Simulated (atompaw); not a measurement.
**Pseudopotential generation for niobium: PAW (atompaw), PBE, scalar-relativistic.**

The input file (atompaw 4.2.0.5):

```
Nb 41
GGA-PBE scalarrelativistic loggrid 1500 logderivrange -6 5 276
5 5 4 0 0 0
5 0 1
5 1 0
4 2 4
0 0 0
c
c
c
v
v
c
c
v
v
c
v
3
2.30 2.20 2.20 1.25
n
n
y
1.95
n
y
0.15
y
2.25
n
custom rrkj gramschmidtortho gaussian
bessel
2.20
2.00
1.70
2.10
2.30
2.30
2.30
2.30
PWSCFOUT
UPFDX 0.0125d0 UPFXMIN -7.d0 UPFZMESH 41.d0
END
```

Command:

```bash
atompaw < Nb.input > Nb.log
```

Output (summary file):

```
Completed calculations for Nb (AE)

 Exchange-correlation type: GGA, Perdew-Burke-Ernzerhof

 Radial integration grid is logarithmic
 r0 =   2.0915511E-04 h =   8.5753594E-03   n =      1500 rmax =   8.0000000E+01

 Scalar relativistic calculation

 AEatom converged in  33 iterations
   nz     =  41.00
   delta  =       4.879834127461E-16

 All Electron Orbital energies:
  n  l      occupancy      energy
  1  0      2.0000000E+00 -1.3824058E+03
  2  0      2.0000000E+00 -1.9336355E+02
  3  0      2.0000000E+00 -3.2262454E+01
  4  0      2.0000000E+00 -4.2918744E+00
  5  0      1.0000000E+00 -2.9267998E-01
  2  1      6.0000000E+00 -1.7265383E+02
  3  1      6.0000000E+00 -2.5492400E+01
  4  1      6.0000000E+00 -2.5372551E+00
  5  1      0.0000000E+00 -8.1638024E-02
  3  2      1.0000000E+01 -1.4427118E+01
  4  2      4.0000000E+00 -2.2346236E-01

 Total energy
   Total                    :    -7639.22426351919512

 ---
 Completed calculations for Nb (SC)

 Exchange-correlation type: GGA, Perdew-Burke-Ernzerhof

 Radial integration grid is logarithmic
 r0 =   2.0915511E-04 h =   8.5753594E-03   n =      1500 rmax =   8.0000000E+01

 Scalar relativistic calculation

 SCatom converged in   1 iterations
   nz     =  41.00
   delta  =       8.328293742848E-17

 Valence Electron Orbital energies:
  n  l      occupancy      energy
   4  0      2.0000000E+00 -4.2918744E+00
   5  0      1.0000000E+00 -2.9267998E-01
   4  1      6.0000000E+00 -2.5372551E+00
   5  1      0.0000000E+00 -8.1638025E-02
   4  2      4.0000000E+00 -2.2346236E-01

 Total energy
   Total                    :    -7639.22426352584534
   Valence                  :     -333.51679623576717

 PAW parameters:
       lmax =            3
         rc =    2.3170980632492739
        irc =         1087
   rc_shape =    2.2008830050382153
    rc_vloc =    2.2008830050382153
    rc_core =    1.2603498969155931
   Vloc: truncated form - Vps(r)=A.sin(qr)/r for r<rc
   Projector type: RRKJ pseudization + Gram-Schmidt ortho.
   Gaussian compensation charge shape with gausstol =   1.0000E-04

 Number of basis functions     8
 No.   n  nodes  l      Energy         Cp coeff         Occ
  1    4    3    0   -0.4291874E+01  0.1000000E+01  0.2000000E+01
  2    5    4    0   -0.2926800E+00  0.7604392E+00  0.1000000E+01
  3    4    2    1   -0.2537255E+01  0.1000000E+01  0.6000000E+01
  4    5    3    1   -0.8163802E-01  0.2892641E+00  0.0000000E+00
  5    4    1    2   -0.2234624E+00  0.1000000E+01  0.4000000E+01
  6  999    2    2    0.1950000E+01  0.5418210E+00  0.0000000E+00
  7  999    0    3    0.1500000E+00  0.1000000E+01  0.0000000E+00
  8  999    1    3    0.2250000E+01 -0.5075654E-01  0.0000000E+00

 Eigenvalues of overlap operator (in the basis of projectors):
    1        1.20662518E-01
    2        1.81013033E-01
    3        1.99754072E-01
    4        2.09067253E-01
    5        2.63523289E+00
    6        7.90253891E+00
    7        1.45117285E+01
    8        2.46869448E+01

 Orbital leakage outside PAW augmentation regions
   orb  is_core?  %out_of_sphere
   1 0    T           0.00
   2 0    T           0.00
   3 0    T           0.00
   4 0    F           1.10
   5 0    F          87.45
   2 1    T           0.00
   3 1    T           0.00
   4 1    F           3.56
   5 1    F          96.72
   3 2    T           0.00
   4 2    F          36.69

 Summary of PAW energies
   Total valence energy     :   -333.51725073050375
   Smooth energy            :    103.81016476621228
   One center               :   -437.32741549671601
   Smooth kinetic           :     37.76113840001225
   Vloc energy              :     45.46960357860385
   Smooth exch-corr         :    -15.71189605245822
   One-center xc            :   -221.61942220891009
```

The run took about 6.6 s on one core of a shared server CPU.
